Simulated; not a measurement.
Values are calculated unless marked as measured or tabulated.
Er, configuration [Xe] 4f12.5 6s1.5 (fractional occupations, a model configuration).

Level of theory: scalar-relativistic Kohn-Sham, PBE, spin-unpolarised, spherical densities, finite nucleus; Fermi nuclear charge, rms radius 5.2516 fm (a radial shooting solver on a logarithmic mesh with Libxc functionals).

Energy parts (eV):
| part | energy |
|---|---|
| total | -356060.94 |
| kinetic | 385949.59 |
| electron-nucleus | -873985.80 |
| Hartree | 139533.75 |
| exchange-correlation | -7558.49 |

Orbitals (lengths in bohr, moments of r in powers of bohr):
orbital  occ.  eigenvalue (eV)      <r^4>
1s          2        -57359.09  8.644e-07
2s          2        -9633.854  0.0001344
2p          6        -8521.484  0.0001021
3s          2        -2155.898   0.005075
3p          6        -1817.406   0.005360
3d         10        -1393.477   0.004206
4s          2        -422.5503     0.1238
4p          6        -311.2497     0.1641
4d         10        -162.1000     0.2577
5s          2         -49.5552      4.866
5p          6         -24.4284      11.24
6s        1.5          -3.3651      682.7
4f       12.5          -0.2327      17.09

The highest occupied level is 4f at -0.233 eV. Summed over all electrons, <r^2> = 73.08 bohr^2, which gives a Langevin (diamagnetic) susceptibility term of -57.9 x 10^-6 cm^3/mol.

The run behind this took 0.86 s of wall time on one thread (processor not recorded).
